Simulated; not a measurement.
**A geometry optimisation of C4H4Mg with PBE-D3(BJ)/def2-SVP**

The starting geometry of this gas-phase singlet was optimised with GFN2-xTB.

| atom | x (Å) | y (Å) | z (Å) |
| --- | --- | --- | --- |
| C | 1.7090 | 0.4011 | 0.5362 |
| C | 0.4858 | -0.1087 | 0.4642 |
| C | -0.6333 | -0.6419 | 0.3535 |
| C | -1.8908 | -1.1473 | 0.2880 |
| Mg | -3.4566 | 0.0704 | 1.4487 |
| H | 2.0561 | 1.1266 | -0.1814 |
| H | 2.3883 | 0.1153 | 1.3220 |
| H | -2.3945 | -1.0828 | -0.6817 |
| H | -2.0693 | -2.0906 | 0.8156 |

Problem. Where would you expect an optimisation with PBE-D3(BJ)/def2-SVP to take it?

Solution. It loosens into C4H4 + Mg, which stay close as a complex. Contacts that open: C4–Mg5 (2.30 → 2.92 Å).

The energy falls by 0.22 eV over 13 steps:

```csv
step,E − E(last) (eV)
1,0.225
2,0.100
4,0.025
5,0.025
6,0.005
8,0.000
9,0.000
10,0.000
12,0.000
13,0.000
```

Final geometry (Å):

```xyz
9

C     1.7268    0.4295    0.5516
C     0.5528   -0.1834    0.3985
C    -0.5742   -0.7647    0.2561
C    -1.7902   -1.3195    0.1510
Mg   -3.6444    0.3518    1.6753
H     2.0650    1.2081   -0.1534
H     2.4022    0.1775    1.3871
H    -2.4398   -1.1147   -0.7186
H    -2.1037   -2.1425    0.8177
```

The end wasn't checked by frequencies. Run with an electronic-structure code, 81 s on 1 thread of Intel(R) Xeon(R) Processor @ 2.50GHz (Skylake/Cascade Lake) (shared host).
